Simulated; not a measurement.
All-electron atom: Rg I in [Rn] 5f14 6d10 7s1 (a chosen configuration; the ground configuration is not known).

Calculated with a radial shooting solver on a logarithmic mesh with Libxc functionals: Dirac Kohn-Sham, XLYP, spin-unpolarised, spherical densities, point nucleus.

Energy parts (eV):
| part | energy |
|---|---|
| total | -1261259.89 |
| kinetic | 1824663.01 |
| electron-nucleus | -3517561.37 |
| Hartree | 450609.96 |
| exchange-correlation | -18971.49 |

Orbitals (lengths in bohr, moments of r in powers of bohr; <r^-3> diverges for s and p1/2; r(90%) holds 90 % of the orbital's charge):
orbital,occ.,eigenvalue (eV),r(90%),<r^-3>
1s1/2,2,-188185.9,0.0189,-
2s1/2,2,-38068.62,0.0658,-
2p1/2,2,-36848.89,0.0558,-
2p3/2,4,-26489.44,0.0735,71540
3s1/2,2,-10156.32,0.161,-
3p1/2,2,-9618.744,0.154,-
3p3/2,4,-7118.080,0.186,19360
3d3/2,4,-6365.365,0.165,3505
3d5/2,6,-5936.073,0.173,2351
4s1/2,2,-2877.336,0.333,-
4p1/2,2,-2626.114,0.332,-
4p3/2,4,-1916.656,0.392,5648
4d3/2,4,-1551.882,0.388,998.8
4d5/2,6,-1437.006,0.404,645.7
4f5/2,6,-957.9483,0.387,175.1
4f7/2,8,-924.2989,0.394,158.8
5s1/2,2,-733.4445,0.648,-
5p1/2,2,-624.2203,0.666,-
5p3/2,4,-422.8590,0.786,1595
5d3/2,4,-271.2250,0.849,253.5
5d5/2,6,-242.7841,0.886,160.3
5f5/2,6,-65.2148,1.09,31.40
5f7/2,8,-59.3973,1.12,27.91
6s1/2,2,-126.2407,1.34,-
6p1/2,2,-88.2614,1.45,-
6p3/2,4,-48.0081,1.82,293.8
6d3/2,4,-8.0433,2.72,25.93
6d5/2,6,-5.3292,3.06,14.40
7s1/2,1,-8.5064,3.82,-

The highest occupied level is 6d5/2 at -5.329 eV. Summed over all electrons, <r^2> = 79.40 bohr^2, which gives a Langevin (diamagnetic) susceptibility term of -62.9 x 10^-6 cm^3/mol. The density falls to 0.001 e/bohr^3 at r = 4.40 bohr.

Timing: the calculation behind this took 0.22 s of wall time on one thread (processor not recorded).
